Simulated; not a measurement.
Reactions of C4H6O2, SMILES `C=CCOC=O`.

Calculated with an electronic-structure code (gas phase, PBE0-D4/def2-TZVP geometries, no zero-point term in ΔE). CCSD(T)/CBS adds triple-zeta CCSD(T) − MP2 to the extrapolated MP2 energy (def2 sets, frozen cores). This one scheme is used for every species. For Ge outer-core shells are correlated without core-valence functions, which leaves a few kJ/mol of doubt a bond. Scalar relativity is left out up to krypton. One conformer a species, not always the lowest.

```tsv
reaction	MP2/CBS(def2) (eV)	CCSD(T)/CBS(def2) (eV)
`C=CCOC=O` → `CC(=O)/C=C\O`	-0.59	-0.51
`C=CCOC=O` + `CN[SiH2]Cl` → `C=CN(C)[SiH2]Cl` + `COC=O`	-0.06	-0.01
`C=CCOC=O` + `NC(F)[SiH3]` → `O=CNC(F)[SiH3]` + `C=CCO`	0.07	0.09
`C=CCOC=O` + SiH₄ → `O=COC[SiH3]` + `C=C`	-0.04	-0.04
`C=CCOC=O` + H–F → `O=COCF` + `C=C`	0.57	0.47
`C=CCOC=O` + `OCF` → `C=CCOCF` + `O=CO`	0.01	0.00
`C=CCOC=O` + `[NH2][GeH2][F]` → `C=C[NH][GeH2][F]` + `COC=O`	0.16	0.17
```

Largest T1 diagnostic: 0.017, for `CC(=O)/C=C\O`.

Wall-clock times of runs on species here: PBE0-D4/def2-TZVP vibrational analysis (13 runs), 1.2 s to 2.5 min each. They ran on 2 to 4 threads of various AMD EPYC and Arm Neoverse processors (where recorded), plus one NVIDIA H100 GPU for one of the runs. Some shared hosts and GPUs; development build.
